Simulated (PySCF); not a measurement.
## How the electrostatic solvation energy scales with the dielectric constant

System: C$_{3}$H$_{8}$AlN (SMILES CC#N.[CH3][AlH2]), singlet, at a GFN2-xTB geometry (such geometries of metal compounds can be far from the true shape). Level: PySCF with HF/6-31G. Sums are taken with unrounded values, so a last digit can differ.

IEF-PCM at a fixed geometry gives E(solvent) - E(gas) = -13.72 kcal/mol in acetonitrile (ε = 35.688). Other solvents: 2-propanol (ε = 19.264), tetrahydrofuran (ε = 7.4257), toluene (ε = 2.3741).

**Question.** Estimate the other solvents by scaling with f(ε) = (ε - 1)/(2ε + 1) (Onsager, for a dipole).

**Answer.** f = 0.4793 for acetonitrile; each estimate is -13.72 × f(ε)/0.4793.
| solvent | f(ε) | estimate (kcal/mol) | IEF-PCM run (kcal/mol) |
|---|---|---|---|
| 2-propanol | 0.4621 | -13.23 | -13.26 |
| tetrahydrofuran | 0.4054 | -11.60 | -11.73 |
| toluene | 0.2390 | -6.84 | -7.10 |
The scaling leaves out higher multipoles, the cavity's shape and the solute's polarisation. Cavity and dispersion terms are in neither column.
